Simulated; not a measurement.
`C#CC(C)(F)Cl` and `CC(F)(Cl)I` differ in one atom or group.

PBE0-D4/def2-TZVP geometries, multiplicity 1.

Elements past krypton have def2 core potentials.

```json
{"property": "size of the dipole moment (ωB97M-V/def2-TZVPP) / D", "`C#CC(C)(F)Cl`": "2.24"}
{"property": "HOMO energy (PBE/def2-TZVPP) / eV", "`C#CC(C)(F)Cl`": "-7.12"}
{"property": "HOMO–LUMO gap (PBE/def2-TZVPP) / eV", "`C#CC(C)(F)Cl`": "5.64"}
{"property": "size of the dipole moment (B3LYP/def2-TZVPP) / D", "`C#CC(C)(F)Cl`": "2.24"}
{"property": "LUMO energy (PBE/def2-TZVPP) / eV", "`C#CC(C)(F)Cl`": "-1.48"}
{"property": "size of the dipole moment (PBE/def2-TZVPP) / D", "`C#CC(C)(F)Cl`": "2.13"}
```

(1) What does the change do to each property? (An estimate is asked.)

Results:

(1) The calculation gave: 
```csv
property,`CC(F)(Cl)I`,shift
size of the dipole moment (ωB97M-V/def2-TZVPP) / D,1.83,-0.41
HOMO energy (PBE/def2-TZVPP) / eV,-6.46,0.66
HOMO–LUMO gap (PBE/def2-TZVPP) / eV,3.91,-1.73
size of the dipole moment (B3LYP/def2-TZVPP) / D,1.84,-0.40
LUMO energy (PBE/def2-TZVPP) / eV,-2.55,-1.07
size of the dipole moment (PBE/def2-TZVPP) / D,1.80,-0.33
```

With PBE0 the HOMO rises by 0.77 eV and the LUMO falls by 1.23 eV, so the gap narrows by about 2.00 eV. PBE moves the HOMO by 0.66 eV and ωB97M-V by 0.84 eV. Dipoles are sizes alone; their direction can turn.

B3LYP here is the variant with VWN-RPA as its local correlation; programs differ in this.

Spin–orbit coupling is left out; it splits and shifts lone-pair levels of the heavy atoms by tenths of an eV.

Positive LUMOs are unbound, so they and the gaps depend on the basis.

Wall times of runs on species here (8 to 10 atoms): PBE0-D4/def2-TZVPP single point (2 runs), 2.9 to 3.5 s each; B97M-V/def2-TZVPP single point, 9.5 s; wB97M-V/def2-TZVPP single point (2 runs), 11 to 13 s each; PBE0-D4/def2-TZVP relaxation (2 runs), 32 to 34 s each; PBE0-D4/def2-TZVP vibrational analysis, 2.4 min. They ran on 4 threads of Arm Neoverse V1 (where recorded). Some hosts were shared, so the times are rough. The program was a development build.
